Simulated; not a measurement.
`O[Si](O)(O)[TeH]` + `CCO` → `CCO[Si](O)(O)O` + H₂Te  (ligand exchange at the Si–Te bond)

Isolated molecules relaxed with PBE0-D4/def2-TZVP; ΔE leaves out vibrations. CBS: MP2 limit from def2 TZ/QZ plus the TZ coupled-cluster correction, frozen cores. DFT in def2-TZVPP. def2 core potentials past Kr. For Te outer-core shells are correlated without core-valence functions, which leaves a few kJ/mol of doubt a bond. One conformer a species, not always the lowest.

Problem. Is it downhill or uphill in electronic energy at CCSD(T)/CBS, and by how much? (An estimate is asked.)

Solution. The calculation gave: Downhill: ΔE = -15.6 kcal/mol.

Problem. What do these levels give: PBE-D4, r2SCAN-D4, ωB97M-V, B2PLYP, MP2/def2-TZVPP, MP2/CBS(def2)? (An estimate is asked.)

Solution. The calculation gave: PBE-D4 -11.8, r2SCAN-D4 -15.8, ωB97M-V -16.7, B2PLYP -16.7, MP2/def2-TZVPP -15.7, MP2/CBS(def2) -13.6 kcal/mol.

Largest T1 diagnostic among the species: 0.012.

From PBE to PBE0 (25 % exact exchange), in def2-TZVPP and without D4, ΔE moves by −1.7 kcal/mol. In def2-TZVPP, CCSD(T) changes the Hartree–Fock value by +3.2 kcal/mol (the triples alone add +0.8 kcal/mol) and MP2 changes it by +5.3 kcal/mol.

Wall times of runs on species here (3 to 15 atoms): PBE0-D4/def2-TZVPP single point (4 runs), 0.25 to 4.5 s each on 2 threads, plus one NVIDIA H100 GPU for one of the runs; PBE0-D4/def2-TZVP vibrational analysis (2 runs), 1.5 to 63 s each on 2 threads. The processor was AMD EPYC 7R13 (where recorded). Some hosts and some GPUs were shared with other jobs. The program was a development build.
